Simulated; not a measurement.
Effect of the nuclear size on the berkelium ion Bk58+, [Kr] 4d3. All-electron calculation, Dirac Kohn-Sham, PBE, spin-unpolarised, spherical densities, finite nucleus; open shells are shared between the two j in proportion to 2j + 1; Fermi nuclear charge, rms radius 5.82 fm. Program: a radial shooting solver on a logarithmic mesh with Libxc functionals. The rms radius is varied about that value; shifts are against it.

rms radius (fm)  total energy shift (eV)  density at nucleus (e/bohr^3)  1s1/2 shift (meV)  2s1/2 shift (meV)  4s1/2 shift (meV)  4p1/2 shift (meV)  4d5/2 shift (meV)  5s1/2 (empty) shift (meV)  5p1/2 (empty) shift (meV)
4.9488                              -164                      1.049e+07             -62600             -11200               -905              -88.9               32.8                       -395                      -41.2
5.6292                             -36.1                      9.654e+06             -13800              -2450               -199              -19.6               7.20                      -86.6                      -9.08
5.8153                                 0                      9.454e+06              0.000              0.000              0.000              0.000              0.000                      0.000                      0.000
6.1584                              67.7                      9.112e+06              25800               4600                372               36.8              -13.5                        162                       17.1
7.2459                               291                      8.204e+06             111000              19700               1600                159              -58.1                        697                       73.7

Slopes of the eigenvalues against <r^2> in GHz/fm^2, as finite differences over the two radii next to the reference (eigenvalue slopes, not the field-shift constants of lines): 1s1/2 1530000, 2s1/2 273000, 4s1/2 22100, 4p1/2 2190, 4d5/2 -803, 5s1/2 (empty) 9650, 5p1/2 (empty) 1010.

Time and hardware: 5 timed runs behind this needed 0.14 to 0.17 s of wall time each (median 0.15 s), on one thread (processor not recorded).
